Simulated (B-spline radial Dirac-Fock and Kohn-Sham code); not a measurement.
## Internal conversion coefficients of Np at 100 keV

Z = 93 (neptunium), transition energy 100 keV. Level of theory: a Dirac-Hartree-Slater potential of the neutral atom with a Latter tail (no hole, which puts coefficients of high multipoles low close above an edge), finite nucleus with surface currents; a radial finite-basis atomic code. The K shell is not open to conversion at this energy. Subshells that would emit electrons below 1 keV are left out.

The run's input, task.json:

```json
{"items": [{
  "Z": 93,
  "q": 0,
  "cfg": [[1, 0, 2], [2, 0, 2], [2, 1, 6], [3, 0, 2], [3, 1, 6], [3, 2, 10], [4, 0, 2], [4, 1, 6], [4, 2, 10], [4, 3, 14], [5, 0, 2], [5, 1, 6], [5, 2, 10], [5, 3, 4], [6, 0, 2], [6, 1, 6], [6, 2, 1], [7, 0, 2]],
  "A": 237,
  "rrms": 5.7436,
  "do": "conversion",
  "gamma": [100],
  "edges": {"L1": 22427.0, "L2": 21600.0, "L3": 17610.0, "M1": 5739.0, "M2": 5366.0, "M3": 4435.0, "M4": 3849.0, "M5": 3664.0, "N1": 1501.0, "N2": 1328.0, "N3": 1085.0, "N4": 816.0, "N5": 771.0, "N6": 414.0, "N7": 403.0, "O1": 338.0, "O2": 274.0, "O3": 206.0, "O4": 109.0, "O5": 101.0}
}]}
```

Launch: `python xray2_run.py task.json out`

| subshell | electron energy (keV) | E1 | E3 | M2 | M3 | M5 |
| --- | --- | --- | --- | --- | --- | --- |
| L1 | 77.57 | 0.0457 | 7.61 | 43.3 | 346 | 18900 |
| L2 | 78.40 | 0.0281 | 166 | 4.90 | 48.3 | 3820 |
| L3 | 82.39 | 0.0242 | 93.2 | 11.5 | 624 | 175000 |
| M1 | 94.26 | 0.0107 | 2.68 | 11.7 | 112 | 9400 |
| M2 | 94.63 | 0.00648 | 50.2 | 1.47 | 16.5 | 1770 |
| M3 | 95.56 | 0.00594 | 28.2 | 3.41 | 201 | 76100 |
| M4 | 96.15 | 0.000498 | 1.34 | 0.0608 | 3.39 | 2110 |
| M5 | 96.34 | 0.000545 | 1.93 | 0.00324 | 2.69 | 14200 |
| N1 | 98.50 | 0.00292 | 0.811 | 3.30 | 33.2 | 3060 |
| N2 | 98.67 | 0.00172 | 14.2 | 0.413 | 4.82 | 555 |
| N3 | 98.92 | 0.00158 | 7.87 | 0.945 | 57.0 | 23200 |
| N4 | 99.18 | 0.000147 | 0.419 | 0.0191 | 1.09 | 711 |
| N5 | 99.23 | 0.000160 | 0.606 | 0.000988 | 0.851 | 4720 |
| N6 | 99.59 | 2.13e-06 | 0.00117 | 1.51e-05 | 0.00253 | 16.2 |
| N7 | 99.60 | 2.55e-06 | 0.000609 | 7.51e-06 | 0.000133 | 27.5 |
| total |  | 0.131 | 382 | 82.5 | 1480 | 342000 |

Task: For a pure M3 transition, what fraction of decays emits a photon?

Result: 1/(1 + α) = 0.000675 with the total α = 1480; the total includes the outer subshells that are not listed.

Values without a named source are computed, but for edge energies of neutral atoms, which are taken from tables.
